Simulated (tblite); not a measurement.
Record of a relaxation.

C7H10OSi2.
Numbering: `[CH:1]#[C:2][Si@@H:3]1[CH:4]=[C:5]([C:6](=[CH2:7])[CH3:8])[SiH2:9][O:10]1` (hydrogens: H11 on C1; H12 on Si3; H13 on C4; H14, H15 on C7; H16, H17, H18 on C8; H19, H20 on Si9)

Computed with GFN2-xTB (tblite), gas phase: L-BFGS steps from a force-field or distance-geometry start until the largest atomic force falls under 0.01 eV/Å. 4 of its 116 geometries are shown.

Step 0: E = -750.0256 eV, largest atomic force 1.549 eV/Å
```
atom  x, y, z in Å  |  force x, y, z in eV/Å
C1      3.891   -0.015    2.332   -0.734   0.348  -1.088
C2      3.249    0.307    1.349    0.891  -0.552   1.140
Si3     2.282    0.781   -0.154   -0.622  -0.326  -0.904
C4      0.422    0.908    0.223    0.124  -0.440  -0.025
C5     -0.378    0.070   -0.477    0.858  -0.074  -0.183
C6     -1.823   -0.072   -0.335   -0.419   0.091   0.065
C7     -2.644   -0.391   -1.346    0.079   0.052   0.253
C8     -2.378    0.174    1.051   -0.464  -0.491   0.068
Si9     0.654   -1.057   -1.686    0.477   0.743   0.485
O10     2.204   -0.451   -1.332   -1.321   0.349   0.612
H11     4.438   -0.297    3.193   -0.132   0.092  -0.208
H12     2.740    2.043   -0.774    0.120  -0.366   0.043
H13     0.104    1.606    0.997   -0.290  -0.224  -0.311
H14    -2.303   -0.550   -2.364   -0.002   0.041   0.355
H15    -3.719   -0.478   -1.180    0.435   0.028  -0.098
H16    -1.873   -0.451    1.802    0.043   0.262  -0.277
H17    -3.449   -0.075    1.105    0.329   0.070  -0.160
H18    -2.281    1.216    1.334    0.175   0.121   0.024
H19     0.553   -2.480   -1.295    0.164   0.363  -0.117
H20     0.305   -0.778   -3.098    0.292  -0.086   0.324
```

Step 38: E = -750.2930 eV, largest atomic force 0.040 eV/Å
```
atom  x, y, z in Å  |  force x, y, z in eV/Å
C1      3.863   -0.061    2.256    0.003  -0.006   0.006
C2      3.225    0.270    1.293    0.010  -0.011  -0.001
Si3     2.221    0.816   -0.161   -0.028  -0.020   0.007
C4      0.390    0.903    0.264   -0.031  -0.008  -0.011
C5     -0.376    0.048   -0.438   -0.025   0.000  -0.010
C6     -1.824   -0.078   -0.282   -0.008  -0.006  -0.001
C7     -2.591   -0.436   -1.309    0.006  -0.007   0.006
C8     -2.413    0.208    1.070    0.015   0.005  -0.015
Si9     0.643   -1.002   -1.652   -0.015   0.018   0.005
O10     2.117   -0.411   -1.257    0.003  -0.001  -0.027
H11     4.423   -0.360    3.095    0.007  -0.001   0.001
H12     2.809    1.956   -0.858   -0.006   0.000   0.012
H13    -0.035    1.581    0.991    0.028   0.003   0.011
H14    -2.173   -0.641   -2.280   -0.013  -0.004   0.010
H15    -3.663   -0.510   -1.220    0.023  -0.017  -0.001
H16    -1.886   -0.359    1.836   -0.008   0.008  -0.014
H17    -3.468   -0.059    1.091    0.030   0.023   0.014
H18    -2.317    1.266    1.315   -0.018  -0.002  -0.012
H19     0.618   -2.428   -1.347    0.019   0.013   0.019
H20     0.430   -0.692   -3.062    0.011   0.013   0.001
```

Step 77: E = -750.3244 eV, largest atomic force 0.038 eV/Å
```
atom  x, y, z in Å  |  force x, y, z in eV/Å
C1      3.934   -0.358    2.125    0.000  -0.024   0.012
C2      3.242    0.126    1.270   -0.017   0.027  -0.021
Si3     2.194    0.885   -0.054    0.006   0.000  -0.010
C4      0.362    0.878    0.378    0.004  -0.004   0.011
C5     -0.384    0.070   -0.399    0.014   0.007   0.007
C6     -1.820   -0.129   -0.245   -0.006   0.005  -0.018
C7     -2.502   -0.861   -1.125    0.001   0.007   0.005
C8     -2.518    0.511    0.922   -0.001   0.000  -0.008
Si9     0.664   -0.808   -1.722   -0.012  -0.003   0.006
O10     2.113   -0.166   -1.321   -0.007   0.020   0.000
H11     4.537   -0.795    2.868    0.009   0.007   0.017
H12     2.753    2.136   -0.557   -0.010  -0.022  -0.008
H13    -0.063    1.464    1.180   -0.005  -0.009   0.007
H14    -2.022   -1.322   -1.970    0.004  -0.006  -0.004
H15    -3.565   -1.015   -1.032    0.001  -0.010   0.002
H16    -2.008    0.270    1.853    0.000  -0.021   0.004
H17    -3.547    0.166    0.986    0.005   0.013   0.004
H18    -2.523    1.595    0.812    0.015   0.012  -0.007
H19     0.750   -2.252   -1.529    0.009   0.002  -0.008
H20     0.398   -0.386   -3.094   -0.009  -0.001   0.008
```

Step 115: E = -750.3283 eV, largest atomic force 0.010 eV/Å
```
atom  x, y, z in Å  |  force x, y, z in eV/Å
C1      3.921   -0.374    2.123    0.003   0.001   0.000
C2      3.249    0.116    1.255   -0.002   0.003   0.002
Si3     2.193    0.888   -0.055    0.005   0.000  -0.002
C4      0.370    0.847    0.405    0.001  -0.001   0.002
C5     -0.380    0.060   -0.391   -0.001  -0.003  -0.003
C6     -1.815   -0.141   -0.236   -0.006  -0.002  -0.003
C7     -2.487   -0.927   -1.078    0.003  -0.003   0.008
C8     -2.521    0.558    0.891    0.000   0.001  -0.002
Si9     0.659   -0.775   -1.747    0.001  -0.007  -0.001
O10     2.106   -0.124   -1.351    0.002   0.000  -0.004
H11     4.514   -0.808    2.876    0.000   0.000  -0.003
H12     2.728    2.155   -0.543    0.005  -0.001   0.005
H13    -0.049    1.398    1.235   -0.005   0.003  -0.001
H14    -1.997   -1.436   -1.890    0.000   0.005  -0.001
H15    -3.548   -1.087   -0.980   -0.002  -0.002  -0.002
H16    -2.089    0.266    1.848    0.001  -0.002  -0.004
H17    -3.579    0.307    0.895    0.002   0.004   0.000
H18    -2.419    1.638    0.789   -0.002   0.000   0.002
H19     0.779   -2.222   -1.595   -0.001  -0.002   0.000
H20     0.358   -0.327   -3.103   -0.003   0.006   0.007
```

Question: Summarise the path.

Answer: The energy falls by 0.3028 eV from step 0 to step 115; nine tenths of that is first reached at step 48. It rises by more than 0.2 meV at step 58. The largest force goes from 1.549 to 0.010 eV/Å. Among the bonds Si9–O10 changes most, from 1.702 to 1.635 Å; the atoms move by 0.493 Å rms after alignment.

The cost below is that of the whole relaxation. Time: 2.1 s of wall time. Hardware: an Arm Neoverse N1 with one thread, no GPU (shared host).
